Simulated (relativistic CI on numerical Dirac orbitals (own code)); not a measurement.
## Line list: Forbidden lines, Fm9+

These numbers are calculated, not measured: Dirac-Coulomb-Breit CI, KLI orbitals optimised for each configuration, model QED, unscaled Slater integrals (own radial code, finite nucleus).

Configurations in the expansion (outside the closed core [Xe] 4f14 5d10 6p6): 5f5.6s2, 5f7, 5f4.6s2.6d, 5f4.6s2.7s, 5f4.6s2.7p, 5f3.6s2.7s2, 5f4.6s2.8s, 5f5.7s2. Levels of other configurations are missing.

```
λ vac (nm)                  Lower                  Upper  Type   A (s⁻¹)  log gf
    296.20    5f5.6s2 6H°_5/2 [1]   5f5.6s2 6F°_5/2 [12]    M1  5.59e+01   -6.36
    348.34    5f5.6s2 6H°_7/2 [2]   5f5.6s2 4I°_9/2 [16]    M1  1.86e+02   -5.47
    363.07    5f5.6s2 6F°_3/2 [4]   5f5.6s2 2P°_1/2 [22]    M1  1.82e+02   -6.14
    391.71    5f5.6s2 6H°_9/2 [5]   5f5.6s2 4G°_7/2 [20]    M1  1.08e+02   -5.70
    410.67    5f5.6s2 6F°_5/2 [3]   5f5.6s2 4P°_5/2 [19]    M1  1.59e+02   -5.62
    422.37    5f5.6s2 6H°_7/2 [2]   5f5.6s2 6F°_5/2 [12]    M1  1.11e+02   -5.75
    458.08    5f5.6s2 6H°_9/2 [5]  5f5.6s2 4K°_11/2 [18]    M1  7.69e+01   -5.54
    480.53    5f5.6s2 6H°_9/2 [5]   5f5.6s2 4I°_9/2 [16]    M1  4.15e+01   -5.84
    516.86    5f5.6s2 6H°_9/2 [5]  5f5.6s2 6F°_11/2 [14]    M1  2.58e+01   -5.91
    527.23    5f5.6s2 6F°_1/2 [6]   5f5.6s2 4F°_3/2 [15]    M1  1.43e+02   -5.62
    569.84    5f5.6s2 6F°_5/2 [3]   5f5.6s2 6F°_5/2 [12]    M1  5.95e+01   -5.76
    583.59   5f5.6s2 4I°_15/2 [9]  5f5.6s2 4M°_17/2 [21]    M1  7.46e+01   -5.16
    605.53    5f5.6s2 6F°_3/2 [4]   5f5.6s2 6F°_5/2 [12]    M1  9.80e+01   -5.49
    616.83    5f5.6s2 6H°_5/2 [1]    5f5.6s2 6F°_5/2 [3]    M1  7.14e+01   -5.61
    620.53   5f5.6s2 6H°_11/2 [7]  5f5.6s2 4K°_11/2 [18]    M1  4.32e+01   -5.52
    628.67   5f5.6s2 6H°_11/2 [7]  5f5.6s2 4L°_13/2 [17]    M1  4.23e+01   -5.45
    837.09  5f5.6s2 6H°_13/2 [10]  5f5.6s2 4L°_13/2 [17]    M1  4.38e+01   -5.19
    991.58    5f5.6s2 6H°_5/2 [1]    5f5.6s2 6H°_7/2 [2]    M1  6.43e+01   -5.12
    1054.1   5f5.6s2 4I°_15/2 [9]  5f5.6s2 6H°_15/2 [13]    M1  4.20e+01   -4.95
    1266.2    5f5.6s2 6H°_7/2 [2]    5f5.6s2 6H°_9/2 [5]    M1  4.04e+01   -5.01
```

Terms are leading LS components. Brackets give the number of a level in order of energy, since labels repeat. The list gives strong lines, with weight on those to low levels, among the lowest 200 of 2768 levels, so that lines to higher ones, which can be the strongest, are missing. Levels whose partners in the same complex of configurations lie outside the list can be far off, and so can their lines. Rates are taken at the computed energies, electric ones in the length gauge.

At this charge energies of transitions that change n are usually good to better than 1 %, and those within a shell (Δn = 0) to a few per cent. Terms inside the open d or f shell come out 10 to 20 % too wide with unscaled integrals. Levels and lines within the n = 5 or 6 shells can be off by up to 10 % or somewhat more, and those that change n by about 2 %, since core polarisation is missing.

LS names give the leading component of a level, which can be under half, so a name can repeat, a term be missing and a line seem to break the LS rules.

The calculation behind this took 3.2 s of wall time on one thread (processor not recorded).
